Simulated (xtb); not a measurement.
C$_{2}$H$_{5}$O, doublet, from a rough starting geometry.

Input for xtb:
```
$ xtb mol.xyz --gfn 2 --uhf 1 --opt vtight --json

# file mol.xyz
8

C     -0.02713483     1.37544809     0.12344605
O      0.02426199     0.25920532     0.94293266
C     -0.05583317    -0.95246506     0.14311830
H      0.87161441     1.46290038    -0.52484547
H     -0.90598491     1.44968713    -0.49953445
H      0.04902659    -1.80575624     0.84979220
H     -0.80330157    -0.93522761    -0.52247903
H      0.86208120    -0.97273954    -0.52898076
```

Problem. What total energy at the end of the optimisation does GFN2-xTB run with xtb give?

Solution. -10.8002 Eh

Problem. Estimate the dipole moment that GFN2-xTB returns for this input.

Solution. 1.58 D
